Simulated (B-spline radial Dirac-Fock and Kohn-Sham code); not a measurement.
## Magnetic form factor of the 6d shell of Ac

System: atomic actinium, configuration [Rn] 5f2 6d1 (not the ground configuration).

The run's input, task.json:

```json
{"items": [{
  "Z": 89,
  "q": 0,
  "cfg": [[1, 0, 2], [2, 0, 2], [2, 1, 6], [3, 0, 2], [3, 1, 6], [3, 2, 10], [4, 0, 2], [4, 1, 6], [4, 2, 10], [4, 3, 14], [5, 0, 2], [5, 1, 6], [5, 2, 10], [5, 3, 2], [6, 0, 2], [6, 1, 6], [6, 2, 1]],
  "A": 227,
  "rrms": 5.6697,
  "do": ["scatter"],
  "s": [0.0, 0.04, 0.05, 0.06, 0.07, 0.09, 0.1, 0.12, 0.15, 0.18, 0.22, 0.26, 0.32, 0.39, 0.47, 0.56, 0.68, 0.82, 0.99, 1.2, 1.45, 1.75, 2.12],
  "pz": [0, 0.1, 0.2, 0.3, 0.4, 0.5, 0.6, 0.8, 1.0, 1.2, 1.4, 1.6, 1.8, 2.0, 2.5, 3.0, 4.0, 5.0, 7.0, 10.0, 15.0, 20.0, 30.0, 40.0, 60.0, 100.0],
  "hv_scatter": [1000, 2000, 8047.8, 17479.3, 30000, 100000, 200000, 1000000]
}]}
```

Run with: `python xray_run.py task.json out`

Calculated with an atomic code on a B-spline grid, using configuration-average Dirac-Fock orbitals. ⟨j_K⟩ is the integral of the 6d radial density with the spherical Bessel function j_K(4πsr), s = sin θ/λ.

```
s (Å⁻¹)     ⟨j0⟩     ⟨j2⟩     ⟨j4⟩
      0   1.0000   0.0000   0.0000
   0.04   0.8737   0.0491   0.0010
   0.05   0.8096   0.0728   0.0024
   0.06   0.7375   0.0984   0.0047
   0.07   0.6600   0.1245   0.0081
   0.09   0.5004   0.1724   0.0186
    0.1   0.4230   0.1921   0.0257
   0.12   0.2822   0.2198   0.0428
   0.15   0.1202   0.2295   0.0715
   0.18   0.0209   0.2079   0.0968
   0.22  -0.0351   0.1537   0.1163
   0.26  -0.0402   0.0961   0.1171
   0.32  -0.0157   0.0326   0.0946
   0.39   0.0100  -0.0010   0.0576
   0.47   0.0194  -0.0072   0.0241
   0.56   0.0147  -0.0002   0.0043
   0.68   0.0039   0.0080  -0.0021
   0.82  -0.0022   0.0090   0.0012
   0.99  -0.0015   0.0044   0.0051
    1.2   0.0016   0.0001   0.0050
   1.45   0.0026  -0.0006   0.0021
```

Radial moments of the shell: ⟨r²⟩ = 11.44, ⟨r⁴⟩ = 215.5, ⟨r⁶⟩ = 6361 in powers of bohr.
